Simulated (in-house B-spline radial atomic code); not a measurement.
Inner levels of curium as electrons are removed. A shift is the extra binding of the orbital against the neutral atom ([Rn] 5f7 6d1 7s2). The density at the nucleus is averaged over the nuclear charge. Computed with a B-spline radial code for spherical atoms: Dirac-Hartree-Fock, average of the configuration, finite nuclei.

```csv
ion,configuration,shift of 4s1/2 (eV),shift of 2p3/2 (eV),shift of 3p1/2 (eV),radius of 4s1/2 (bohr),radius of 2p3/2 (bohr),radius of 3p1/2 (bohr),Σ<r²> (bohr²),change of density at nucleus (bohr⁻³)
Cm38+,[Kr] 4d10 4f12,1231.34,1335.15,1304.21,0.29407,0.053329,0.12895,3.7572,-19217.6
Cm39+,[Kr] 4d10 4f11,1302.68,1417.97,1387.24,0.29311,0.053332,0.12891,3.6031,-18486.1
Cm40+,[Kr] 4d10 4f10,?,?,?,?,?,?,?,?
Cm41+,[Kr] 4d10 4f9,1448,1588.07,1557.5,0.29115,0.053336,0.12882,3.3107,-16940.4
Cm42+,[Kr] 4d10 4f8,1521.95,1675.34,1644.72,0.29016,0.053338,0.12878,3.1719,-16126.6
Cm43+,[Kr] 4d10 4f7,1596.75,1764.1,1733.32,0.28915,0.05334,0.12873,3.0376,-15285.4
Cm44+,[Kr] 4d10 4f6,?,?,?,?,?,?,?,?
Cm45+,[Kr] 4d10 4f5,1748.84,1946.03,1914.63,0.28712,0.053345,0.12862,2.7819,-13520.5
Cm46+,[Kr] 4d10 4f4,1826.13,2039.2,2007.31,0.28609,0.053347,0.12857,2.6601,-12596.8
Cm47+,[Kr] 4d10 4f3,1904.23,2133.83,2101.35,0.28506,0.053349,0.12851,2.5421,-11645.6
Cm48+,[Kr] 4d10 4f2,1983.13,2229.93,2196.72,0.28402,0.053351,0.12844,2.4277,-10666.9
Cm49+,[Kr] 4d10 4f1,2062.84,2327.49,2293.42,0.28298,0.053354,0.12838,2.3167,-9660.65
Cm50+,[Kr] 4d10,?,?,?,?,?,?,?,?
Cm51+,[Kr] 4d9,2219.59,2530.25,2486.48,0.28103,0.053347,0.12821,2.0897,-7237.94
Cm52+,[Kr] 4d8,2296.41,2635.12,2582.43,0.28012,0.053338,0.1281,1.9727,-5823.5
```

Fill in the row of Cm40+.

shift of 4s1/2 (eV): 1374.91; shift of 2p3/2 (eV): 1502.27; shift of 3p1/2 (eV): 1471.67; radius of 4s1/2 (bohr): 0.29214; radius of 2p3/2 (bohr): 0.053334; radius of 3p1/2 (bohr): 0.12887; Σ<r²> (bohr²): 3.4544; change of density at nucleus (bohr⁻³): -17727.

Fill in the row of Cm44+.

shift of 4s1/2 (eV): 1672.38; shift of 2p3/2 (eV): 1854.33; shift of 3p1/2 (eV): 1823.29; radius of 4s1/2 (bohr): 0.28814; radius of 2p3/2 (bohr): 0.053342; radius of 3p1/2 (bohr): 0.12868; Σ<r²> (bohr²): 2.9077; change of density at nucleus (bohr⁻³): -14416.7.

Fill in the row of Cm50+.

shift of 4s1/2 (eV): 2143.34; shift of 2p3/2 (eV): 2426.51; shift of 3p1/2 (eV): 2391.45; radius of 4s1/2 (bohr): 0.28194; radius of 2p3/2 (bohr): 0.053356; radius of 3p1/2 (bohr): 0.12831; Σ<r²> (bohr²): 2.2091; change of density at nucleus (bohr⁻³): -8627.02.

Cost: 16 timed runs behind this took 0.54 to 2.5 s of wall time each (median 0.79 s), on one thread (processor not recorded).
